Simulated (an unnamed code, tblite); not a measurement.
Cost and result up the ladder for trans-PtI2(PMe2H)2 (C4H14I2P2Pt) (23 atoms). Charge 0, multiplicity 1. Geometry: r2SCAN-D4/def2-SVP.

```xyz
23

Pt   -0.010    0.006   -0.033
I    -2.082    1.328    0.983
P     1.199    1.977   -0.068
C     0.510    3.309   -1.113
C     1.494    2.743    1.565
H     2.515    1.835   -0.582
H     0.419    2.943   -2.146
H     1.155    4.202   -1.092
H    -0.495    3.559   -0.740
H     0.520    2.972    2.022
H     2.022    2.024    2.208
H     2.094    3.662    1.469
I     2.072   -1.321   -1.019
P    -1.215   -1.968    0.019
C    -1.426   -2.828   -1.581
C    -0.566   -3.233    1.168
H    -2.555   -1.810    0.460
H    -1.919   -2.148   -2.291
H    -2.032   -3.739   -1.460
H    -0.431   -3.082   -1.974
H     0.460   -3.486    0.860
H    -0.533   -2.810    2.183
H    -1.197   -4.135    1.163
```

The unnamed code on 6 threads of Intel Xeon on a shared host; xTB runs through tblite. Times are rough, summed over both states, and most runs start from the orbitals of an earlier one. PBE0-D4/def2-TZVP serves as the yardstick here, not as an exact answer. The other state is a doublet.

In the def2 sets I, Pt take a core potential; there is no spin–orbit coupling. The xTB rows come from tblite.

Raw xTB energies of ions are shifted by several eV.

```json
{"level": "GFN2-xTB", "functions": "75", "vertical IE (eV)": "12.27", "difference from PBE0-D4/def2-TZVP (eV)": "4.71"}
{"level": "GFN1-xTB", "functions": "89", "vertical IE (eV)": "12.42", "difference from PBE0-D4/def2-TZVP (eV)": "4.86"}
{"level": "PBE-D4/def2-TZVP", "functions": "422", "wall time": "24 s", "vertical IE (eV)": "7.21", "difference from PBE0-D4/def2-TZVP (eV)": "-0.36"}
{"level": "r2SCAN-D4/def2-TZVP (with forces)", "functions": "422", "wall time": "43 s", "vertical IE (eV)": "7.33", "difference from PBE0-D4/def2-TZVP (eV)": "-0.23"}
{"level": "PBE0-D4/def2-TZVP", "functions": "422", "wall time": "66 s", "vertical IE (eV)": "7.56", "difference from PBE0-D4/def2-TZVP (eV)": "0.00"}
```
